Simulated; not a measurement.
Reactions of `C=N[Si](N)(N)F`.

Computed with an electronic-structure code on PBE0-D4/def2-TZVP structures; ΔE is electronic, products minus reactants. CCSD(T)/CBS adds triple-zeta CCSD(T) − MP2 to the extrapolated MP2 energy (def2 sets, frozen cores). This one scheme is used for every species, atoms too. DFT in def2-TZVPP. Open shells (•) are unrestricted, without spin–orbit coupling. Spin–orbit coupling would lower the free atoms: a little for C, F, Si. One conformer a species, not always the lowest.

```
                                         reaction  PBE-D4 (kJ/mol)  CCSD(T)/CBS(def2) (kJ/mol)
   `C=N[Si](N)(N)F` → C• + F• + 6 H• + 3 N• + Si•             4799                        4697
  `C=N[Si](N)(N)F` + NH₃ → `N[Si](N)(N)F` + `C=N`               -9                         -12
 `C=N[Si](N)(N)F` + HCl → `N[Si](N)(F)Cl` + `C=N`              -60                         -58
     `C=N[Si](N)(N)F` + H₂ → `N[SiH](N)F` + `C=N`               33                          33
  `C=N[Si](N)(N)F` + H₂O → `C=N[Si](N)(O)F` + NH₃              -40                         -41
  `C=N[Si](N)(N)F` + H–F → `N[Si](N)(F)F` + `C=N`             -103                        -109
`C=N[Si](N)(N)F` + `CC` → `CC[Si](N)(N)F` + `C=N`               51                          55
  `C=N[Si](N)(N)F` + H₂O → `N[Si](N)(O)F` + `C=N`              -59                         -64
```

Largest T1 diagnostic: 0.012, for `C=N[Si](N)(O)F`.

Wall-clock times of runs on species here: PBE0-D4/def2-TZVP relaxation (15 runs), 0.15 s to 1.8 min each. They ran on 2 to 4 threads of various AMD EPYC, Arm Neoverse and Intel Xeon processors (where recorded), plus one NVIDIA H100 GPU for one of the runs. Some shared hosts and GPUs; development build.
